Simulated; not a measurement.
A set of 12 reactions (atomization), with CCSD(T)/CBS values in kJ/mol:

```tsv
reaction	ΔE
`OBOCO` → B• + C• + 5 H• + 3 O•	4073.7
`C=C(N)C#N` → 3 C• + 4 H• + 2 N•	3895.2
`C1CSCS1` → 3 C• + 6 H• + 2 S•	4156.9
`FCOC(F)F` → 2 C• + 3 F• + 3 H• + O•	3544.6
`[Cl][SnH2]`• → Cl• + 2 H• + Sn•	832.6
`CC1(F)[SiH2]C1=O` → 3 C• + F• + 5 H• + O• + Si•	4242.7
`C[NH][Ga]([NH]C)[NH]C` → 3 C• + Ga• + 12 H• + 3 N•	6835.6
`[F][Sn]([Cl])[Br]`• → Br• + Cl• + F• + Sn•	1047.0
`CBN[SiH2]C` → B• + 2 C• + 10 H• + N• + Si•	5569.4
`[CH3][SnH]([SiH3])[Cl]` → C• + Cl• + 7 H• + Si• + Sn•	3354.2
`c1ccccc#1` → 6 C• + 4 H•	4837.1
`CCC(C)C` → 5 C• + 12 H•	6680.7
```

Gas-phase electronic energies from the program, PBE0-D4/def2-TZVP geometries. CCSD(T)/CBS is the MP2 limit (def2-TZVPP, def2-QZVPP) plus CCSD(T) − MP2 in def2-TZVPP, frozen cores. This one scheme is used for every species, atoms too. DFT in def2-TZVPP. B3LYP here is the variant with VWN-RPA as its local correlation; programs differ in this. No spin–orbit coupling; open shells (•) take unrestricted orbitals. Spin–orbit coupling would lower the free atoms: a little for B, C, Cl, F, O, S, Si; clearly for Br, Ga; strongly for Sn. Elements past krypton have def2 core potentials. For Br, Ga, Sn outer-core shells are correlated without core-valence functions, so the limit isn't a true one: a few kJ/mol of doubt a bond, and 10 to 20 or more in all where bonds break to atoms. Scalar relativity is left out up to krypton. Each species was taken in one conformer, which may not be the lowest.

(1) Give the mean, mean absolute and largest difference (level minus CCSD(T)/CBS, kJ/mol) for: PBE0-D4, ωB97X-V, r2SCAN, PBE0, B3LYP, HF/def2-TZVPP, MP2/def2-TZVPP, CCSD(T)/def2-TZVPP, HF/def2-QZVPP, MP2/def2-QZVPP, SCS-MP2/def2-QZVPP, HF/CBS(def2), MP2/CBS(def2), CCSD/CBS(def2). (Best estimate.)

The largest T1 diagnostic in the set is 0.016, for `CC1(F)[SiH2]C1=O` (customary mark 0.02).

CCSD(T)/CBS is a level of theory with its own doubt, and the functionals carry their triple-zeta basis error, so these figures describe this set and don't rank the functionals.

Results:

(1) The calculation gave: 
```csv
level,mean,mean absolute,largest
PBE0-D4,19.4,33.9,104.5
ωB97X-V,9.7,13.7,27.5
r2SCAN,7.5,19.8,52.1
PBE0,0.6,31.3,84.0
B3LYP,-36.7,39.4,-78.5
HF/def2-TZVPP,-1150.6,1150.6,-2047.8
MP2/def2-TZVPP,-34.7,51.2,-110.5
CCSD(T)/def2-TZVPP,-108.8,108.8,-184.1
HF/def2-QZVPP,-1144.7,1144.7,-2036.6
MP2/def2-QZVPP,29.8,49.3,130.6
SCS-MP2/def2-QZVPP,10.4,24.3,52.9
HF/CBS(def2),-1143.7,1143.7,-2034.9
MP2/CBS(def2),74.1,80.3,180.9
CCSD/CBS(def2),-68.3,68.3,-121.6
```

Wall-clock times of runs on species here (4 to 19 atoms): PBE0-D4/def2-TZVPP single point (12 runs), 1 to 21 s each on 2 to 4 threads, plus one NVIDIA H100 GPU for 2 of the runs; MP2/def2-QZVPP single point (12 runs), 2.8 to 39 s each on 2 to 4 threads, plus one NVIDIA H100 GPU for 2 of the runs; PBE0-D4/def2-TZVP relaxation (12 runs), 5.5 to 80 s each on 2 to 4 threads, plus one NVIDIA H100 GPU for 2 of the runs; CCSD(T)/def2-TZVPP single point (12 runs), 7 s to 13 min each on 2 to 4 threads, plus one NVIDIA H100 GPU for 2 of the runs. They ran on various AMD EPYC, Arm Neoverse and Intel Xeon processors (where recorded). Some hosts and some GPUs were shared, so the times are rough. The program was a development build.
